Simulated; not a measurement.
Saddle point of C₃H₁₁NO₂Si, singlet (C₃H₁₁NO₂Si (CN(C)[Si](C)(O)O) → CH₄O₂Si ([CH2][Si]([OH])[OH]) + C₂H₇N (CNC) (still joined by a long Si–N bond); bonds formed: N2–H6; bonds broken: C5–H6; bonds weakened to dative contacts: Si1–N2), PBE0-D4/def2-TZVP structure:

| atom | x (Å) | y (Å) | z (Å) |
| --- | --- | --- | --- |
| Si1 | 0.7679 | -0.8515 | 0.3744 |
| N2 | -0.3268 | 0.5596 | -0.2016 |
| C3 | -1.7141 | 0.2275 | -0.4849 |
| C4 | 0.2173 | 1.5885 | -1.0719 |
| C5 | 0.4782 | -0.3994 | 2.0592 |
| H6 | -0.1233 | 0.7011 | 1.0037 |
| O7 | 2.2496 | -0.5005 | -0.2348 |
| O8 | 0.1923 | -2.1811 | -0.4198 |
| H9 | -2.3247 | 1.1345 | -0.5049 |
| H10 | -1.8118 | -0.2907 | -1.4435 |
| H11 | -2.1006 | -0.4283 | 0.2978 |
| H12 | 0.2739 | 1.2415 | -2.1091 |
| H13 | -0.4127 | 2.4820 | -1.0388 |
| H14 | 1.2234 | 1.8497 | -0.7445 |
| H15 | 1.3130 | -0.3205 | 2.7504 |
| H16 | -0.4119 | -0.8060 | 2.5421 |
| H17 | 2.5619 | -1.0919 | -0.9208 |
| H18 | -0.0516 | -2.9143 | 0.1468 |

Energies are electronic, without zero-point energy. Barriers and step energies count from the start structure reached by relaxing down the imaginary mode; all methods use the PBE0-D4 structures, on which another method's saddle can fall below an end. Basis: def2-TZVPP, with def2-QZVPP for the basis limit; cores frozen in the correlated methods. B3LYP uses VWN-RPA correlation. Extrapolation: Hartree–Fock as exp(−7.88 √X), correlation as X^−2.97.

```csv
method,barrier (kJ/mol),step energy (kJ/mol)
SPW92,?,183.8
PBE-D4,240.7,191.0
BLYP-D4,252.8,192.9
r2SCAN-D4,256.5,197.8
B97M-V,270.2,201.0
PBE0-D4,?,199.6
B3LYP-D4,267.9,200.5
r2SCAN0-D4,269.1,203.1
BHLYP-D4,290.7,209.7
CAM-B3LYP-D4,275.3,204.2
wB97X-V,?,203.8
wB97M-V,269.0,197.2
B2PLYP,271.3,202.3
PBE-QIDH,271.5,203.6
RPA on PBE,269.2,195.8
HF,329.2,225.0
MP2,265.0,197.0
CCSD,282.8,202.1
CCSD(T),271.8,196.9
```

Task: Fill in the withheld barriers. (To be estimated.)

Result: Computed: SPW92 225.0; wB97X-V 275.5; PBE0-D4 259.9 kJ/mol. Each is the energy of the saddle less that of the start structure, by the same method.

For comparison, the barrier by CCSD(T) at an estimated basis limit (MP2 extrapolated from triple and quadruple zeta, plus CCSD(T) − MP2 in triple zeta) is 270.6 kJ/mol.

No T1 diagnostic of these runs exceeds 0.012.

Labels in which every atom is bracketed show which atoms are joined, not bond orders.

For scale, one of the runs: CCSD(T)/def2-TZVPP, 382 basis functions, launched by `dft run in.yaml --threads 2 --pin off --events-out ev --progress --plain --max-ram 20480MiB --backend cuda --devices 0, --max-vram 18GiB`. Time: 15 s of wall clock on 2 CPU threads of an AMD EPYC 7R13 and a share of one NVIDIA H100; the host was shared. Peak host memory: 0.88 GiB.
